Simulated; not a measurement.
Input (HSE06/def2-TZVP):

Input:
```yaml
crystal:
  periodic: [false, false, false]
  atoms:
    - {symbol: Lu, position_ang: [0.17028103, 0.10602026, 0.04028138]}
    - {symbol: F, position_ang: [-1.09949355, 0.70588955, -1.30889941]}
    - {symbol: F, position_ang: [-0.24383454, -1.54227158, 0.99112404]}
basis:
  gaussian:
    orbitals: def2-TZVP
hamiltonian:
  xc: {name: HSE06}
magnetization: {spin_polarized: true, initial_magnetization: 1}
output: {forces: true}
```

End of the output:

```
54 factors; integrals over basis functions are off by at most 6.5e-5 eV
mean field: 1.17 GiB planned
mean field evaluation 1: about -39066.5817 eV, gradient 4.6e1 eV
mean field evaluation 2: about -39015.4098 eV, gradient 1.5e2 eV
mean field evaluation 4: about -39072.4723 eV, gradient 1.3e1 eV
mean field evaluation 8: about -39072.7087 eV, gradient 2.2e-1 eV
mean field evaluation 16: about -39072.7088 eV, gradient 1.1e-5 eV
mean field -39072.70875409 eV, -1435.8955622796 hartree, gradient 9.4e-6 eV, S^2 0.750557; 0 other end points of the search recorded, 0 dependent functions left out
the calculation of the forces begins
reference -39072.70881014 eV, -1435.8955643393 hartree; 31, 30 occupied and 127, 128 virtual orbitals, 1175 factors
Total energy: -39072.70881014 eV, -1435.8955643393 hartree
Atom 0 at     0.170281     0.106020     0.040281 Å, force    -0.277514    -0.172786    -0.065648 eV/Å
Atom 1 at    -1.099494     0.705890    -1.308899 Å, force     0.210790    -0.102868     0.226451 eV/Å
Atom 2 at    -0.243835    -1.542272     0.991124 Å, force     0.066724     0.275653    -0.160802 eV/Å
Dipole moment:     0.508657     0.316700     0.120327 e Å
```
